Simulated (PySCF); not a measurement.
Si(F)2(Cl)(Me) (CH₃ClF₂Si), SMILES C[Si](F)(F)Cl. Atoms are numbered in the order given.

```xyz
8

C     -1.5042    -1.2647     0.0000
Si     0.0712    -0.3222     0.0000
F      0.9645    -0.6866     1.2874
F      0.9645    -0.6866    -1.2874
Cl    -0.2255     1.6965     0.0000
H     -2.0985    -1.0187     0.8922
H     -2.0985    -1.0187    -0.8922
H     -1.3017    -2.3464     0.0000
```

The structure is a stationary point at PBE0-D3(BJ)/def2-SVP.

The numbers are results of PySCF with PBE/def2-TZVP, not measurements.

Atomic charges (e):

```
atom  meta-Löwdin  Mulliken  Löwdin    IAO
----  -----------  --------  ------  -----
C1          -0.65     -0.47   -0.44  -0.79
Si2          1.39      0.75   -0.37   1.54
F3          -0.47     -0.27    0.04  -0.51
F4          -0.47     -0.27    0.04  -0.51
Cl5         -0.27     -0.20    0.28  -0.29
H6           0.16      0.15    0.15   0.18
H7           0.16      0.15    0.15   0.18
H8           0.15      0.15    0.15   0.18
```

Computed Mayer and Wiberg (Löwdin basis) orders of the bonds:
| bond | Mayer | Wiberg |
|---|---|---|
| C1–Si2 | 1.05 | 1.24 |
| Si2–F3 | 1.17 | 1.74 |
| Si2–F4 | 1.17 | 1.74 |
| Si2–Cl5 | 1.21 | 1.86 |
| C1–H6 | 0.93 | 0.89 |
| C1–H7 | 0.93 | 0.89 |
| C1–H8 | 0.93 | 0.88 |
